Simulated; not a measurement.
Program: an electronic-structure code.

The input (input.yaml):

```yaml
crystal:
  lattice:
    - [7.67918, 0.0, 0.0]
    - [0.0, 7.67918, 0.0]
    - [0.0, 0.0, 18.79802]
  atoms:
    - { symbol: H, position: [0.409392, 0.0, 0.0531971] }
    - { symbol: H, position: [0.090608, 0.0, 0.0531971] }
    - { symbol: H, position: [0.909392, 0.0, 0.0531971] }
    - { symbol: H, position: [0.590608, 0.0, 0.0531971] }
    - { symbol: H, position: [0.409392, 0.5, 0.0531971] }
    - { symbol: H, position: [0.090608, 0.5, 0.0531971] }
    - { symbol: H, position: [0.909392, 0.5, 0.0531971] }
    - { symbol: H, position: [0.590608, 0.5, 0.0531971] }
    - { symbol: Si, position: [0.25, 0.0, 0.0992392] }
    - { symbol: Si, position: [0.75, 0.0, 0.0992392] }
    - { symbol: Si, position: [0.25, 0.5, 0.0992392] }
    - { symbol: Si, position: [0.75, 0.5, 0.0992392] }
    - { symbol: Si, position: [0.24994619, 0.24991004, 0.16884] }
    - { symbol: Si, position: [0.75015382, 0.25011951, 0.16852679] }
    - { symbol: Si, position: [0.24999015, 0.74979696, 0.17378984] }
    - { symbol: Si, position: [0.75000092, 0.7500991, 0.17411745] }
    - { symbol: Si, position: [-0.00072813, 0.24903941, 0.23948145] }
    - { symbol: Si, position: [0.50081974, 0.24876306, 0.23928204] }
    - { symbol: Si, position: [0.00061256, 0.74976293, 0.24880762] }
    - { symbol: Si, position: [0.49937998, 0.74964746, 0.24874912] }
    - { symbol: Si, position: [0.00134401, 0.00907717, 0.31750511] }
    - { symbol: Si, position: [0.49853468, 0.00897373, 0.31745078] }
    - { symbol: Si, position: [0.00030891, 0.48996134, 0.31730754] }
    - { symbol: Si, position: [0.49977193, 0.48971238, 0.31703856] }
    - { symbol: Si, position: [0.24998807, 0.08945916, 0.38310169] }
    - { symbol: Si, position: [0.74990453, 0.09049864, 0.38086808] }
    - { symbol: Si, position: [0.2502101, 0.40498393, 0.38135991] }
    - { symbol: Si, position: [0.7498508, 0.40702753, 0.3809888] }
    - { symbol: F, position: [0.74992974, 0.01956779, 0.46250314] }
    - { symbol: F, position: [0.25051322, 0.4826021, 0.4619467] }
    - { symbol: F, position: [0.74937394, 0.47848613, 0.46244803] }
    - { symbol: H, position: [0.25038854, 1.02156318, 0.45783285] }
basis:
  ecutwfc: 420.0
kpoints:
  mp_grid: { grid: [2, 2, 1] }
hamiltonian:
  xc: pbe
  pseudopotentials: { kind: paw, paw: { folder: soft_1 } }
scf:
  occupations: { method: gaussian, width: 0.05 }
  lower_state_search: "off"
neb:
  images: 5
  f_tol: 0.05
  initial_path: idpp
  max_iterations: 35
  constraints: [{ sites: [0, 1, 2, 3, 4, 5, 6, 7, 8, 9, 10, 11] }]
  final_atoms:
    - { symbol: H, position: [0.409392, 0.0, 0.0531971] }
    - { symbol: H, position: [0.090608, 0.0, 0.0531971] }
    - { symbol: H, position: [0.909392, 0.0, 0.0531971] }
    - { symbol: H, position: [0.590608, 0.0, 0.0531971] }
    - { symbol: H, position: [0.409392, 0.5, 0.0531971] }
    - { symbol: H, position: [0.090608, 0.5, 0.0531971] }
    - { symbol: H, position: [0.909392, 0.5, 0.0531971] }
    - { symbol: H, position: [0.590608, 0.5, 0.0531971] }
    - { symbol: Si, position: [0.25, 0.0, 0.0992392] }
    - { symbol: Si, position: [0.75, 0.0, 0.0992392] }
    - { symbol: Si, position: [0.25, 0.5, 0.0992392] }
    - { symbol: Si, position: [0.75, 0.5, 0.0992392] }
    - { symbol: Si, position: [0.2501538, 0.25011951, 0.16852679] }
    - { symbol: Si, position: [0.74994617, 0.24991004, 0.16884] }
    - { symbol: Si, position: [0.2500009, 0.7500991, 0.17411745] }
    - { symbol: Si, position: [0.74999013, 0.74979696, 0.17378984] }
    - { symbol: Si, position: [0.00081972, 0.24876306, 0.23928204] }
    - { symbol: Si, position: [0.49927185, 0.24903941, 0.23948145] }
    - { symbol: Si, position: [-0.00062004, 0.74964746, 0.24874912] }
    - { symbol: Si, position: [0.50061254, 0.74976293, 0.24880762] }
    - { symbol: Si, position: [-0.00146534, 0.00897373, 0.31745078] }
    - { symbol: Si, position: [0.50134399, 0.00907717, 0.31750511] }
    - { symbol: Si, position: [-0.00022809, 0.48971238, 0.31703856] }
    - { symbol: Si, position: [0.50030889, 0.48996134, 0.31730754] }
    - { symbol: Si, position: [0.24990451, 0.09049864, 0.38086808] }
    - { symbol: Si, position: [0.74998805, 0.08945916, 0.38310169] }
    - { symbol: Si, position: [0.24985078, 0.40702753, 0.3809888] }
    - { symbol: Si, position: [0.75021008, 0.40498393, 0.38135991] }
    - { symbol: F, position: [0.7505132, 0.4826021, 0.4619467] }
    - { symbol: F, position: [0.24937392, 0.47848613, 0.46244803] }
    - { symbol: F, position: [0.7505132, 0.4826021, 0.4619467] }
    - { symbol: H, position: [0.75038852, 1.02156318, 0.45783285] }
  order_check: true
```

Run as:

```bash
$ dft run input.yaml --threads 2 --pin off --max-ram 5120MiB --backend cpu --events-out ev --progress --plain --runs-dir out
```

Question: What happens?

Answer: The program refused the input.

```
Error: invalid value for `neb.final_atoms`: atoms 28 and 30 coincide, 0.00e0 Å apart — within crystal.symmetry.tolerance (1e-5 of a cell vector) on every axis, the bar that crystal.atoms meet: set the two apart
```
